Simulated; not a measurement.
Values are calculated unless marked as measured or tabulated.
Co, 27 electrons, occupied as [Ar] 3d7 4s2. Level of theory: Dirac Kohn-Sham, PBEsol, spin-unpolarised, spherical densities, point nucleus; open shells fill j = l - 1/2 first (a radial shooting solver on a logarithmic mesh with Libxc functionals).

Unscreened Slater integrals over Kohn-Sham orbitals (eV). Large and small components are both included. Empty in this configuration: 4p1/2.

integral,value
"F0(4s1/2,4s1/2)",8.5548
"F0(4s1/2,3d5/2)",10.932
"G2(4s1/2,3d5/2)",1.3390
"F0(4s1/2,3d3/2)",10.940
"G2(4s1/2,3d3/2)",1.3210
"F0(4s1/2,3p3/2)",11.208
"G1(4s1/2,3p3/2)",0.56597
"F0(4s1/2,4p1/2)",6.7679
"G1(4s1/2,4p1/2)",3.9551
"F0(3d5/2,3d5/2)",23.937
"F2(3d5/2,3d5/2)",10.754
"F4(3d5/2,3d5/2)",6.6330
"F0(3d5/2,3d3/2)",24.015
"F2(3d5/2,3d3/2)",10.791
"G2(3d5/2,3d3/2)",10.782
"G4(3d5/2,3d3/2)",6.6517
"F0(3d5/2,3p3/2)",26.580
"F2(3d5/2,3p3/2)",12.303
"G1(3d5/2,3p3/2)",15.223
"G3(3d5/2,3p3/2)",9.1682
"F0(3d5/2,4p1/2)",7.7444
"G3(3d5/2,4p1/2)",0.46569
"F0(3d3/2,3d3/2)",24.093
"F2(3d3/2,3d3/2)",10.830
"F0(3d3/2,3p3/2)",26.675
"F2(3d3/2,3p3/2)",12.355
"G1(3d3/2,3p3/2)",15.281
"G3(3d3/2,3p3/2)",9.2052
"F0(3d3/2,4p1/2)",7.7478
"G1(3d3/2,4p1/2)",0.61146
"F0(3p3/2,3p3/2)",30.027
"F2(3p3/2,3p3/2)",14.973
"F0(3p3/2,4p1/2)",7.8492
"G2(3p3/2,4p1/2)",0.21940
"F0(4p1/2,4p1/2)",5.7535

The run behind this took 0.13 s of wall time on one thread (processor not recorded).
